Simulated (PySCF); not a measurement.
In(H)(Cl)2(HOMe) (CH5Cl2InO), SMILES CO.[Cl][InH][Cl] (of its parts, which are bonded in the computed structure), neutral, multiplicity 1.

The structure is a stationary point at PBE0-D3(BJ)/def2-SVP. The def2 effective core potentials stand for the cores of In; spin–orbit coupling is left out.

Calculation: TDDFT-PBE/def2-SVPD (PySCF).

Vertical excitations. Gas-phase values at a fixed geometry.

Computed lowest excited states:
```
state  energy (eV)  λ (nm)      f                                              main pairs
-----  -----------  ------  -----  ------------------------------------------------------
S1            5.19     239  0.026                                          HOMO→LUMO 92 %
S2            5.30     234  0.007                      HOMO−2→LUMO 79 %, HOMO−1→LUMO 19 %
S3            5.33     233  0.036                      HOMO−1→LUMO 72 %, HOMO−2→LUMO 18 %
S4            5.51     225  0.027                                        HOMO−3→LUMO 99 %
S5            5.82     213  0.000                                        HOMO→LUMO+1 99 %
S6            5.92     210  0.004                                      HOMO−1→LUMO+1 98 %
S7            6.09     204  0.002                                      HOMO−2→LUMO+1 84 %
S8            6.14     202  0.006                    HOMO−4→LUMO 63 %, HOMO−3→LUMO+1 20 %
S9            6.40     194  0.022  HOMO−3→LUMO+1 71 %, HOMO−4→LUMO 11 %, HOMO−6→LUMO 11 %
S10           6.64     187  0.018                                        HOMO→LUMO+2 90 %
T1            4.82     257      0                        HOMO→LUMO 59 %, HOMO−1→LUMO 38 %
T2            4.89     253      0                        HOMO−1→LUMO 59 %, HOMO→LUMO 40 %
T3            5.06     245      0                                        HOMO−2→LUMO 99 %
T4            5.26     236      0                                        HOMO−3→LUMO 99 %
```
Triplets are in the Tamm–Dancoff approximation, which puts them higher than full response would, so one can lie above its singlet here.
